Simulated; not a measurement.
Reaction (redistribution): `N[SiH](O)O` + `C[Si@H](N)[Si@@H](N)F` → `N[SiH](F)[Si](N)(O)O` + `C[SiH2]N`

Isolated molecules relaxed with PBE0-D4/def2-TZVP; ΔE leaves out vibrations. CBS: MP2 limit from def2 TZ/QZ plus the TZ coupled-cluster correction, frozen cores. This one scheme is used for every species. One conformer a species, not always the lowest.

`N[SiH](O)O`:

Z-matrix (Å, degrees):
```
Si
O 1 1.639
O 1 1.639 2 116.1
N 1 1.714 2 107.1 3 -119.6
H 1 1.475 2 104.4 3 114.2
H 2 0.959 1 117.1 3 74.9
H 3 0.959 1 117.0 2 -75.2
H 4 1.008 1 119.6 2 171.6
H 4 1.008 1 119.6 2 -46.2
```

`C[Si@H](N)[Si@@H](N)F`:

Z-matrix (Å, degrees):
```
C
Si 1 1.869
H 1 1.094 2 111.0
H 1 1.092 2 110.8 3 120.6
H 1 1.093 2 110.6 3 -119.3
N 2 1.737 1 108.0 3 -60.7
Si 2 2.343 1 111.4 3 -174.3
H 2 1.498 1 108.0 3 63.7
H 6 1.009 2 118.1 1 -177.2
H 6 1.010 2 118.3 1 46.7
N 7 1.702 2 105.2 1 64.8
F 7 1.617 2 108.4 1 -173.3
H 7 1.486 2 117.7 1 -55.1
H 11 1.008 7 119.9 2 36.3
H 11 1.006 7 123.5 2 -168.4
```

`N[SiH](F)[Si](N)(O)O`:

```xyz
14

N    -1.558    0.105   -1.857
Si   -1.227   -0.723   -0.405
F    -0.910   -2.296   -0.592
Si    0.657    0.301    0.540
N     1.548   -0.534    1.730
O     0.250    1.693    1.320
O     1.583    0.530   -0.804
H    -2.418   -0.012   -2.367
H    -0.796    0.378   -2.458
H    -2.473   -0.689    0.407
H     1.885   -1.468    1.564
H     1.346   -0.376    2.703
H    -0.373    2.267    0.873
H     2.486    0.825   -0.653
```

`C[SiH2]N`:

Z-matrix (Å, degrees):
```
C
Si 1 1.871
H 1 1.093 2 111.2
H 1 1.094 2 110.5 3 119.8
H 1 1.093 2 111.2 3 -120.4
N 2 1.720 1 116.4 3 60.2
H 2 1.489 1 108.4 3 -179.4
H 2 1.489 1 108.4 3 -60.3
H 6 1.007 2 120.7 1 73.7
H 6 1.007 2 120.7 1 -73.5
```

```tsv
level	ΔE (kJ/mol)
CCSD(T)/def2-TZVPP	4.0
HF/def2-QZVPP	1.3
SCS-MP2/def2-QZVPP	3.1
MP2/CBS(def2)	3.7
```

(1) What does CCSD(T)/CBS give? (An estimate is asked.)

Largest T1 diagnostic among the species: 0.012.

Results:

(1) The calculation gave: +3.2 kJ/mol. The listed levels differ from it by 0.8, -1.9, -0.1, 0.5 kJ/mol.

CCSD(T)/CBS has its own doubt, a few kJ/mol and more with outer-core shells, so smaller differences from it don't rank the levels.

Wall times of runs on species here (9 to 15 atoms): PBE0-D4/def2-TZVPP single point (4 runs), 2 to 2.9 s each on 2 threads, plus one NVIDIA H100 GPU for 2 of the runs; CCSD(T)/def2-TZVPP single point (4 runs), 2 to 50 s each on 2 threads, plus one NVIDIA H100 GPU for 3 of the runs; CCSD(T)/def2-QZVPP single point, 16 s on one NVIDIA H100 GPU, with 2 threads; PBE0-D4/def2-TZVP vibrational analysis (2 runs), 96 s to 1.7 min each on 2 threads. The processor was AMD EPYC 7R13 (where recorded). Some hosts and some GPUs were shared, and the program was a development build.
